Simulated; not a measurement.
Q: All-electron atom: Po+ in [Xe] 4f14 5d10 6p5 (not the ground configuration). Calculated with a radial shooting solver on a logarithmic mesh with Libxc functionals: Dirac Kohn-Sham, PBEsol, spin-unpolarised, spherical densities, finite nucleus; open shells are shared between the two j in proportion to 2j + 1; Fermi nuclear charge, rms radius 5.5628 fm. Some entries of the table are withheld. Estimate them.

| orbital | occ. | eigenvalue (eV) | <r> (bohr) |
|---|---|---|---|
| 1s1/2 | 2 | -93015.72 | 0.01555 |
| 2s1/2 | 2 | (1) | 0.06470 |
| 2p1/2 | 2 | -16143.53 | 0.05292 |
| 2p3/2 | 4 | -13688.74 | 0.06209 |
| 3s1/2 | 2 | -4081.776 | 0.1682 |
| 3p1/2 | 2 | -3789.909 | 0.1587 |
| 3p3/2 | 4 | -3238.457 | 0.1754 |
| 3d3/2 | 4 | -2758.046 | 0.1521 |
| 3d5/2 | 6 | -2641.542 | 0.1572 |
| 4s1/2 | 2 | -957.9107 | 0.3701 |
| 4p1/2 | 2 | -830.0712 | (2) |
| 4p3/2 | 4 | -693.1606 | (3) |
| 4d3/2 | 4 | (4) | 0.4080 |
| 4d5/2 | 6 | (5) | 0.4190 |
| 4f5/2 | 6 | (6) | 0.4261 |
| 5s1/2 | 2 | -183.0683 | 0.8099 |
| 4f7/2 | 8 | (7) | 0.4321 |
| 5p1/2 | 2 | (8) | 0.8586 |
| 5p3/2 | 4 | (9) | 0.9457 |
| 5d3/2 | 4 | -46.7845 | 1.144 |
| 5d5/2 | 6 | -43.2841 | 1.182 |
| 6p1/2 | 1.66667 | -16.6905 | 2.338 |
| 6p3/2 | 3.33333 | -13.6075 | 2.621 |

A: 
(1) 2s1/2 eigenvalue (eV): -16783.83
(2) 4p1/2 <r> (bohr): 0.3705
(3) 4p3/2 <r> (bohr): 0.4054
(4) 4d3/2 eigenvalue (eV): -484.6642
(5) 4d5/2 eigenvalue (eV): -459.1101
(6) 4f5/2 eigenvalue (eV): -187.8478
(7) 4f7/2 eigenvalue (eV): -181.8682
(8) 5p1/2 eigenvalue (eV): -137.9345
(9) 5p3/2 eigenvalue (eV): -110.6748

Cost: the run behind this took 0.17 s of wall time on one thread (processor not recorded).
